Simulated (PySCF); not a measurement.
# At (astatine, neutral) across methods

[Xe] 4f14 5d10 6s2 6p4 6d1, one real determinant (an excited configuration). Calculation: PySCF 2.14, in aug-cc-pVQZ-PP with one added diffuse shell each of s, p, d, f, g type with ECP60MDF (8s8p6d4f3g, 117 functions); scalar relativity through the core potential.

```csv
method,E (hartree),mean ε 6p α (eV),mean ε 6p β (eV),mean ε 6d α (eV),Σ⟨r²⟩ (bohr²),⟨S²⟩
M06-2X,-262.0806,-12.947,-11.268,-1.547,101.1,3.757
r2SCAN,-262.3097,-10.728,-9.261,-0.892,101.0,3.756
PBE,-262.2182,-10.289,-9.009,-0.954,102.0,3.753
LDA,-261.8713,-10.381,-9.174,-0.910,101.2,3.752
PBE0,-262.2030,-11.563,-10.126,-1.265,101.8,3.754
r2SCANh,-262.2887,-11.175,-9.669,-1.016,100.8,3.756
UHF,-261.10141,-14.720,-12.684,-1.950,105.9,3.761
TPSSh,-262.1170,-10.886,-9.536,-1.014,102.0,3.754
```

⟨L²⟩ = 8.04 against 12 for a pure F term, so this real determinant mixes terms. Energies and moments cover only the electrons outside the core potential. Spin-orbit coupling is strong in this species (close to jj coupling), so the high-spin LS determinant is a model state, not a physical level. The outer electron is Rydberg-like, and this basis confines it to a smaller radius and binds it less than a complete one would.
